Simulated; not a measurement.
Compare A (`B/C(C)=C/Cl`) with its isomer B (`C=CB(C)Cl`).

Calculated with an electronic-structure code (gas phase, PBE0-D4/def2-TZVP geometries, no zero-point term in ΔE). CCSD(T)/CBS adds triple-zeta CCSD(T) − MP2 to the extrapolated MP2 energy (def2 sets, frozen cores). Functionals use def2-TZVPP. B3LYP here is the variant with VWN-RPA as its local correlation; programs differ in this. One conformer a species, not always the lowest.

Q: Which isomer does CCSD(T)/CBS put lower? Give the gap. (Estimate.)

A: Computed: B, by 44.5 kcal/mol.

Q: Give E(B) − E(A) in kcal/mol with PBE-D4, r2SCAN-D4, ωB97M-V, MP2/def2-TZVPP, B3LYP, HF/def2-TZVPP, CCSD/def2-TZVPP. (Best estimate.)

A: Computed: PBE-D4 -41.8, r2SCAN-D4 -43.8, ωB97M-V -44.7, MP2/def2-TZVPP -44.1, B3LYP -43.4, HF/def2-TZVPP -46.2, CCSD/def2-TZVPP -45.0. None reverses the order clearly.

Largest T1 diagnostic: 0.011.

From PBE to PBE0 (25 % exact exchange), in def2-TZVPP and without D4, E(B) − E(A) moves by −1.6 kcal/mol. In def2-TZVPP, CCSD(T) changes the Hartree–Fock value by +1.8 kcal/mol (the triples alone add +0.7 kcal/mol) and MP2 changes it by +2.1 kcal/mol.

Wall times of runs on species here (11 atoms): PBE-D4/def2-TZVPP single point (2 runs), 1.6 to 2.1 s each; PBE0-D4/def2-TZVP vibrational analysis, 2 min. They ran on 4 threads of Arm Neoverse V2 or Intel Xeon 6975P-C. The hosts were shared with other jobs. The program was a development build.
